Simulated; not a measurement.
**Two structures, one formula**

Two relaxed structures of C2H4NSi (charge -1), singlet (PBE0-D4/def2-TZVPD; forces vanish, vibrations not checked).

A:

```
8
angstrom
C -0.0412 1.8106 -1.2634
C 0.3161 0.9816 -0.4424
Si 1.0270 -0.3669 0.7020
N -0.2529 -1.6473 0.6202
H -0.3414 2.5357 -1.9835
H 0.5550 0.3354 1.9818
H -0.0596 -2.3291 -0.1006
H -1.2030 -1.3199 0.4860
```

B:

```
8
angstrom
C -0.3592 -1.6865 0.4201
C -0.0886 1.4276 -0.3308
Si 0.3453 -0.0907 0.5186
N -0.0340 2.2588 -1.2687
H 0.6539 2.0274 -1.9993
H 0.8360 0.3450 1.8647
H -0.6926 -2.1067 -0.5245
H -0.6819 -2.2238 1.3092
```

Program: an electronic-structure code. Basis: def2-TZVPPD. Cores are frozen in the correlated methods. B3LYP uses VWN-RPA correlation.

Which structure is lower at CCSD(T), and by how much? (An estimate is asked for; the value comes from the calculation.)

Computed: A, by 37.05 kcal/mol (electronic energy, against the other). By their contacts, A is C₂H₄NSi ([CH][C][SiH][NH2]), total charge -1 and B is C₂H₄NSi ([CH2][SiH][C][NH]), total charge -1.

All methods give the same order:

| method | E(B) − E(A) (kcal/mol) |
| --- | --- |
| PBE-D4 | 28.33 |
| r2SCAN-D4 | 30.82 |
| PBE0-D4 | 33.02 |
| B3LYP-D4 | 34.08 |
| wB97M-V | 38.37 |
| HF | 47.05 |
| MP2 | 39.26 |
| CCSD | 39.82 |
| CCSD(T) | 37.05 |

T1 diagnostic: at most 0.019. The restricted Hartree–Fock reference is unstable towards an unrestricted one at one or more of these structures.

Labels in which every atom is bracketed show which atoms are joined, not bond orders.

For scale, one of the runs: CCSD(T)/def2-TZVPPD, 227 basis functions, launched by `dft run in.yaml --threads 2 --pin off --events-out ev --progress --plain --max-ram 4352MiB`. Time: 39 s of wall clock on 2 CPU threads of an AMD EPYC 9B45; the host was shared. Peak host memory: 3.8 GiB.
